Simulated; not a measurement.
The same path of C3H6OSi (11 atoms, charge 0, multiplicity 1) was run twice with different band settings. Lost on the way: C3–Si4, Si4–H9. Made: C3–H9.

Computed with an electronic-structure code, RKS B3LYP-D4/6-31G.

Relaxed end points:

```xyz
11
Properties=species:S:1:pos:R:3
C -0.332 -1.872 1.654
C -0.048 -0.722 0.804
C 0.201 0.251 0.107
Si 0.528 1.664 -1.033
O 0.022 1.327 -2.654
H 0.581 -2.439 1.875
H -1.037 -2.558 1.170
H -0.772 -1.564 2.609
H -0.181 2.872 -0.484
H 1.993 1.911 -1.154
H -0.889 1.074 -2.873
```

```xyz
11
Properties=species:S:1:pos:R:3
C -0.158 -1.297 1.126
C -0.220 0.148 0.949
C -0.278 1.368 0.792
Si 0.961 1.368 -1.233
O -0.265 1.004 -2.432
H 0.873 -1.639 1.262
H -0.575 -1.822 0.259
H -0.738 -1.598 2.009
H -0.543 2.383 0.988
H 1.518 -0.084 -0.970
H -0.511 0.110 -2.728
```

Common settings: spring 5.0 eV/Å²; optimiser quadratic models (default); start path through a guess of the saddle point; force threshold 0.05 eV/Å; end points relaxed.

| run | movable images | climbing image | iteration limit |
| --- | --- | --- | --- |
| 1 | 7 | yes | 56 |
| 2 | 4 | no | 60 |

Task: What does each run give, and how far can it be trusted?

Result: Run 1: converged after 39 iterations, highest image 3.049 eV above the first end. Neighbouring images differ by up to 2.5 eV, so the band resolves the path poorly. A vibrational analysis at the climbing image gives one clearly imaginary mode, 1133i cm⁻¹: a first-order saddle point.
Run 2: converged after 17 iterations, highest image 2.144 eV above the first end. Neighbouring images differ by up to 2.1 eV, so the band resolves the path poorly. No image climbed, so the highest image needn't sit at the top of the path.
The orbitals stay closed-shell, which can raise the energy where a bond breaks towards radicals; this wasn't checked here. Limits of this set-up: no polarisation functions.

Wall-clock times: B3LYP-D4/6-31G relaxation (2 runs, 11 atoms), 44 s to 1.7 min each; B3LYP-D4/6-31G vibrational analysis, 2 min; B3LYP-D4/6-31G path search (2 runs, 11 atoms), 3.3 to 12 min each. They ran on one thread of Arm Neoverse V2. Launch command: `dft run input.yaml --threads 1 --pin off --max-ram 2048MiB --backend cpu --events-out ev --progress --plain --runs-dir out`. Each time covers all that its run computed. The hosts were shared with other jobs. The program was a development build.
